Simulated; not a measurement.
Relaxation path of Cl2H6Si3 (intended: SMILES [SiH3][Si@H](Cl)[SiH2]Cl) (flat 2D drawing with 0.05 A of noise). Level of theory: PBE0/def2-TZVP, restricted as run.

```xyz
11

Si     1.4941    -0.3482    -0.0751
Si    -0.0385     1.1192    -0.0919
Cl     1.5515     2.6961     0.0894
Si    -1.5583    -0.4186    -0.0822
Cl    -3.0392    -1.9095     0.0656
H      0.5985    -1.5311    -0.0145
H      2.6322     0.6516     0.0494
H      2.5593    -1.3959     0.0352
H     -1.0689     2.0532     0.0518
H     -0.5760    -1.5668    -0.0240
H     -2.5547     0.6501    -0.0037
```
Charge 0, spin multiplicity 1.

Energy above the end point at the optimiser's evaluations (trial steps that it rejected included):

(evaluation, kcal/mol): (1, 141.84); (3, 100.70); (5, 91.15); (7, 80.70); (9, 74.05); (11, 69.64); (13, 65.93); (15, 60.93); (16, 58.10); (18, 50.70); (20, 37.28); (22, 21.78); (24, 9.84); (26, 2.98); (28, 0.66); (30, 0.20); (32, 0.13); (34, 0.10); (36, 0.08); (38, 0.07); (40, 0.06); (42, 0.05); (43, 0.04); (45, 0.02); (47, 0.01); (49, 0.01); (51, 0.00); (53, 0.00); (55, 0.00); (57, 0.00)

Distances along the way (Å):

| evaluation | Cl5–H10 | Si1–H6 | Si4–H10 | Si1–Si4 |
|---|---|---|---|---|
| 1 | 2.49 | 1.48 | 1.51 | 3.05 |
| 12 | 2.55 | 3.09 | 3.00 | 3.63 |
| 23 | 3.03 | 3.72 | 3.89 | 2.51 |
| 34 | 3.93 | 4.01 | 4.04 | 2.34 |
| 45 | 3.45 | 4.18 | 3.82 | 2.34 |
| 57 | 3.31 | 4.37 | 3.89 | 2.34 |

Outcome: it ends as separated Cl2H4Si3 + H2 (closest contact Cl5···H10 3.3 Å), SMILES Cl[Si@@H]1[SiH2][Si@@H]1Cl.[H][H]; very flat minimum (lowest mode 9 cm⁻¹; its symmetry is not resolved) (C1). Distances between the pieces and their soft modes are only loosely converged. Another start of this set ends 39.8 kcal/mol lower at this level (the intended structure, SMILES [SiH3][Si@H](Cl)[SiH2]Cl; C1).
